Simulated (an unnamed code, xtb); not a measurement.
Relative energy of two isomers of C4H10Si

Structure X is `CC1([SiH3])CC1`, a singlet and structure Y is `C[C@@H]1C[C@H]1[SiH3]`, a singlet. Both are isolated molecules in the gas phase, relaxed with PBE0-D3(BJ)/def2-SVP.

X (Å):

```xyz
15

C     0.1955   -0.6741   -0.8820
C    -0.5329    0.2052    0.1119
C    -0.0309    0.2251    1.5371
C    -1.3133   -0.4724    1.2144
Si   -1.2314    1.8053   -0.5699
H    -0.4654   -0.9846   -1.7075
H     0.5719   -1.5904   -0.3975
H     1.0615   -0.1542   -1.3230
H    -1.9157    2.5534    0.5308
H    -2.2223    1.5356   -1.6594
H    -0.1446    2.6658   -1.1358
H     0.8469   -0.3892    1.7608
H    -0.0737    1.1584    2.1073
H    -1.3183   -1.5669    1.2161
H    -2.2513   -0.0260    1.5590
```

Y (Å):

```xyz
15

C     1.1164    0.9208   -0.8845
C     0.1145    0.7085    0.2177
C     0.0288   -0.5995    0.9339
C    -1.0825   -0.1877   -0.0058
Si   -2.7635    0.2815    0.6502
H     1.2718   -0.0056   -1.4596
H     0.7796    1.6984   -1.5882
H     2.0933    1.2322   -0.4816
H    -0.0665    1.5960    0.8370
H    -0.1664   -0.5976    2.0109
H     0.6915   -1.4055    0.6046
H    -1.0876   -0.7100   -0.9707
H    -2.5857    0.9871    1.9591
H    -3.6244   -0.9223    0.8726
H    -3.4815    1.1974   -0.2909
```

Estimate which is lower in electronic energy at CCSD(T)/def2-SVP + ΔMP2/def2-TZVPP, and by roughly how much.

Too close to call at this level: CCSD(T)/def2-SVP + ΔMP2/def2-TZVPP gives E(Y) − E(X) = −3.45 kJ/mol.

How the difference moves with the method:

```tsv
level	geometry	E(Y) − E(X) (kJ/mol)	departure from the last row (kJ/mol)	job, with rough time for the two
GFN2-xTB	GFN2-xTB	−1.78	+1.67	optimisation
HF/STO-3G	GFN2-xTB	−8.16	−4.70	single point, 0.3 s
r2SCAN-D4/def2-SVP	GFN2-xTB	−5.16	−1.70	single point, 2.5 s
PBE0-D3(BJ)/def2-SVP	PBE0-D3(BJ)/def2-SVP	−4.80	−1.35	optimisation, 24 s
HF/def2-SVP	PBE0-D3(BJ)/def2-SVP	−8.67	−5.22	part of the CCSD(T) run
MP2/def2-SVP	PBE0-D3(BJ)/def2-SVP	−3.06	+0.39	part of the CCSD(T) run
CCSD(T)/def2-SVP	PBE0-D3(BJ)/def2-SVP	−3.74	−0.29	single point
CCSD(T)/def2-SVP + ΔMP2/def2-TZVPP	PBE0-D3(BJ)/def2-SVP	−3.45		single point, 24 s
```

As drawn, both hold the same kinds of bond in the same numbers.

The largest departure from CCSD(T)/def2-SVP + ΔMP2/def2-TZVPP is that of HF/def2-SVP, 5.22 kJ/mol. The last row adds to CCSD(T) the change of the MP2 difference between the two basis sets, here +0.29 kJ/mol.

With thermal terms from frequencies at re-optimised GFN2-xTB minima (ideal gas, soft modes damped towards free rotors, one conformer each, 298.15 K, 1 atm): on the last row, ΔE + ΔZPE = −3.34, ΔH = −3.19, ΔG = −4.36 kJ/mol.

The correlated steps freeze 9 core orbitals. Mirror images aren't counted in ΔG. Run with the unnamed code, xtb 6.7.1; the last row on 2 threads of Intel(R) Xeon(R) 6975P-C (Granite Rapids) on a shared host.
